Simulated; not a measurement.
Reactions of `CC(=O)C=O`.

Gas-phase electronic energies from the program, PBE0-D4/def2-TZVP geometries. CCSD(T)/CBS adds triple-zeta CCSD(T) − MP2 to the extrapolated MP2 energy (def2 sets, frozen cores). This one scheme is used for every species. Elements past krypton have def2 core potentials. For I outer-core shells are correlated without core-valence functions, which leaves a few kJ/mol of doubt a bond. Each species was taken in one conformer, which may not be the lowest.

Order these by ΔE at CCSD(T)/CBS, lowest first. (An estimate is asked.)
A. `CC(=O)C=O` + HI → `CC(=O)I` + `C=O`
B. `CC(=O)C=O` + acetaldehyde → `CC(=O)CC=O` + `C=O`
C. `CC(=O)C=O` + `N[SiH2][SiH2]N` → `CN[SiH2][SiH2]N` + `O=CC=O`
D. `CC(=O)C=O` + `[SiH3][CH]1[NH][AlH]1` → `C[N]1[AlH][CH]1[SiH3]` + `O=CC=O`
E. `CC(=O)C=O` + `N=C[SiH3]` → `O=C/N=C\[SiH3]` + acetaldehyde
F. `CC(=O)C=O` + `C#CCO` → `C#CCOC=O` + acetaldehyde

F (-9.8 kcal/mol), E (-2.3 kcal/mol), A (+0.2 kcal/mol), B (+4.6 kcal/mol), D (+13.6 kcal/mol), C (+18.7 kcal/mol).

Largest T1 diagnostic: 0.017, for `O=C/N=C\[SiH3]`.

Wall-clock times of runs on species here: PBE0-D4/def2-TZVP vibrational analysis (13 runs), 3.6 s to 4.5 min each. They ran on 2 to 4 threads of various Arm Neoverse and Intel Xeon processors (where recorded). Some shared hosts; development build.
